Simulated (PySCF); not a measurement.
An unknown is described by computed data only.

Elements present: C, F and H. Monoisotopic mass: 132.0187 u.

* NMR, other nuclei: isotropic shieldings of nuclei other than C and H, by class: 280 (3 F) ppm [GIAO PBE0/pcSseg-1]
* 1H NMR: chemical shifts (computed TMS as zero) by class: 6.88 (3 H) ppm [GIAO PBE0/pcSseg-1]
* Rotational structure: rotational constants A, B, C: 1.761, 1.761, 0.880 GHz [GFN2-xTB]
* 13C NMR: chemical shifts (computed TMS as zero) by class: 173.7 (3 C), 105.7 (3 C) ppm [GIAO PBE0/pcSseg-1]
* Dipole: 0.00 D [PBE0/pcSseg-1]

Gas-phase values; electronic properties from PySCF, density fitting. Levels stand in brackets. Geometry: GFN2-xTB; no solvent, vibrations or thermal averaging. NMR values are class means; diastereotopic atoms form classes of their own.

Task: Which formula fits the mass and the elements?

Result: C6H3F3 (calculated 132.0187). No other formula that holds each of these elements comes within 0.0003 u with a fitting electron parity and a possible valence count.

Task: Give a SMILES that accounts for the data.

Result: Numbering: `[F:1][c:2]1[cH:3][c:4]([F:5])[cH:6][c:7]([F:8])[cH:9]1`. Its formula, C6H3F3, gives 4 degrees of unsaturation: 1 ring and 3 π bonds in the structure found (Kekulé form). 6 carbons fall into 2 classes; from least to most shielded: aromatic C–F carbon [C2/C4/C7] (173.7 ppm, 3 C), aromatic CH carbon [C3/C6/C9] (105.7 ppm, 3 C). All hydrogens form one class (6.88 ppm): aromatic hydrogen. The other shieldings belong to: 280 ppm, aryl fluorine [F1/F5/F8]. The vanishing dipole is forced by symmetry. The optimised geometry has point group D3h and is an oblate symmetric top. Structure: `Fc1cc(F)cc(F)c1` (1,3,5-trifluorobenzene). Computed isomers that give other values at the same levels: `Fc1cccc(F)c1F` (rotational constant A: 2.330 GHz; this holds for the one conformer computed); `C=C=CC#CC(F)(F)F` (13C chemical shifts (computed TMS as zero) by class: 234.0 (1 C), 124.7 (1 C), 87.6 (1 C), 87.5 (1 C), 82.8 (1 C), 77.2 (1 C) ppm); `C#C/C=C/C(F)=C(F)F` (rotational constant A: 4.099 GHz; this holds for the one conformer computed). The assignments are read from this structure; whether some other isomer fits the data as well wasn't checked.

Time and hardware: 4 timed runs behind this (inputs of 12 atoms) needed 15 to 45 s of wall time each, on one thread (processor not recorded).
